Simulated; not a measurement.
Task: Coulomb parameter of the 4f shell of the europium ion Eu+ in the model configuration [Xe] 4f5.5 6s1 6p1.5, as a second difference U = [E(n + 1) + E(n - 1) - 2 E(n)] / (1)^2 with all orbitals relaxed. "Bare": the charge of the atom changes with n. "Screened": the 6p shell takes up the change at fixed total charge, which measures U(4f,4f) + U(6p,6p) - 2 U(4f,6p). All-electron calculation, scalar-relativistic Kohn-Sham, r2SCAN, spin-unpolarised, spherical densities, finite nucleus; meta-GGA in the generalised Kohn-Sham scheme; Fermi nuclear charge, rms radius 5.1115 fm. Program: a radial shooting solver on a logarithmic mesh with Libxc functionals. Estimate both.

Result: U(bare) = 16.843 eV, U(screened by 6p) = 9.364 eV, against the Slater integral F0(4f,4f) = 29.565 eV with frozen orbitals.

Timing: 5 timed runs behind this took 0.11 to 0.13 s of wall time each (median 0.12 s), on one thread (processor not recorded).
